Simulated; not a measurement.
Reactions of `CO[C](=N)[GeH3]`.

Computed with an electronic-structure code on PBE0-D4/def2-TZVP structures; ΔE is electronic, products minus reactants. CCSD(T)/CBS adds triple-zeta CCSD(T) − MP2 to the extrapolated MP2 energy (def2 sets, frozen cores). This one scheme is used for every species, atoms too. For atomizations the MP2-based limit and the directly extrapolated one differ by several kJ/mol either way, and by 10 to 25 for some Ge, Se and Sn compounds, so smaller differences from it don't rank the levels. Functionals use def2-TZVPP. No spin–orbit coupling; open shells (•) take unrestricted orbitals. Spin–orbit coupling would lower the free atoms: a little for C, O; clearly for Ge. For Ge outer-core shells are correlated without core-valence functions, so the limit isn't a true one: a few kJ/mol of doubt a bond, and 10 to 20 or more in all where bonds break to atoms. Scalar relativity is left out up to krypton. Each species was taken in one conformer, which may not be the lowest.

```csv
reaction,MP2/CBS(def2) (kJ/mol),HF/CBS(def2) (kJ/mol),PBE-D4 (kJ/mol),r2SCAN-D4 (kJ/mol),CCSD(T)/CBS(def2) (kJ/mol)
`CO[C](=N)[GeH3]` → `C=C(N)[O][GeH3]`,-60,-65,-48,-55,-55
`CO[C](=N)[GeH3]` → `[GeH2]` + `COC=N`,167,112,150,163,151
`CO[C](=N)[GeH3]` + `CCC(=O)CC(C)=O` → `CCC(=O)CC(=O)CC` + `N=[C](O)[GeH3]`,-48,-38,-44,-43,-46
`CO[C](=N)[GeH3]` + HCl → `COC(=N)Cl` + GeH₄,53,45,40,41,54
`CO[C](=N)[GeH3]` + H–F → `[F][GeH3]` + `COC=N`,-64,-110,-67,-77,-66
`CO[C](=N)[GeH3]` + `CB(C)N` → `CNB(C)C` + `N=[C](O)[GeH3]`,-7,0,-9,-4,-6
`CO[C](=N)[GeH3]` → 2 C• + Ge• + 7 H• + N• + O•,4322,2950,4374,4274,4269
```

Largest T1 diagnostic: 0.014, for `CCC(=O)CC(C)=O`.

Wall times of runs on species here (2 to 21 atoms): PBE-D4/def2-TZVPP single point (14 runs), 0.2 to 9 s each on 2 to 4 threads, plus one NVIDIA H100 GPU for 2 of the runs; PBE0-D4/def2-TZVP vibrational analysis (10 runs), 1.2 s to 3.6 min each on 2 to 4 threads. They ran on various AMD EPYC and Arm Neoverse processors (where recorded). Some hosts and some GPUs were shared, so the times are rough. The program was a development build.
